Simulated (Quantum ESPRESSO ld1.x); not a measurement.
Results of a calculation; reference values are marked as such.
The silver ion Ag38+, 9 electrons, occupied as [He] 2s2 2p5 (the NIST ground configuration). Code: ld1.x of Quantum ESPRESSO 7.5. Model: scalar-relativistic Kohn-Sham, LDA (Slater exchange, Perdew-Zunger correlation), spin-unpolarised, spherical densities, point nucleus.

Normalised radial functions P(r) = r R(r), r in bohr:

```
   r/bohr * 2s, o 2p (the largest magnitude, 2.91, reaches the edge; | marks zero, & curves that meet)
 0.002534                             o    *
  0.00307                             o     *
  0.00372                             o      *
 0.004507                             |o      *
 0.005417                             |o       *
 0.006564                             |o        *
 0.007953                             | o         *
 0.009637                             | o          *
  0.01168                             |  o         *
  0.01415                             |   o         *
  0.01714                             |    o        *
  0.02077                             |      o     *
  0.02517                             |         o*
   0.0305                             |       *   o
  0.03695                             |  *           o
  0.04477                          *  |                  o
  0.05425                    *        |                     o
  0.06573             *               |                        o
  0.07965       *                     |                          o
  0.09651   *                         |                          o
    0.116  *                          |                        o
   0.1406    *                        |                     o
   0.1703         *                   |                o
   0.2064               *             |          o
     0.25                     *       |      o
    0.303                         *   |  o
   0.3671                            *|o
   0.4448                             &
```

2s: eigenvalue -6056.8 eV, 1 radial node at r = 0.0410 bohr, <r> = 0.131 bohr, 90 % of the charge inside 0.202 bohr. 2p: eigenvalue -5718.2 eV, 0 radial nodes, <r> = 0.114 bohr, 90 % of the charge inside 0.184 bohr.

Run time: the run behind this took 1.2 s of wall time on one thread (processor not recorded).
